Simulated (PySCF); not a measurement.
# Correlation energy of At⁺ (astatine, charge +1)

[Xe] 4f14 5d10 6s2 6p4, high-spin 3P determinant. Calculation: PySCF 2.14, in ANO-RCC-VTZP (8s7p5d3f2g, 93 functions); the spin-free X2C one-electron Hamiltonian (Gaussian nucleus). Frozen: [Xe] 4f14 5d10; 6 electrons correlated.

MP2 pair energies summed by pair of shells (mhartree):

```json
{"pair": "6p-6p", "energy": "-37.17", "share (%)": "46.9"}
{"pair": "6s-6p", "energy": "-35.99", "share (%)": "45.4"}
{"pair": "6s-6s", "energy": "-6.16", "share (%)": "7.8"}
```

Total MP2 correlation energy: -79.32 mhartree.

Same-spin part -17.61 and opposite-spin part -61.71 mhartree; SCS-MP2 scales them by 1/3 and 6/5 to -79.92 mhartree.

Spin-orbit coupling is strong in this species, so the high-spin LS determinant is a model state.
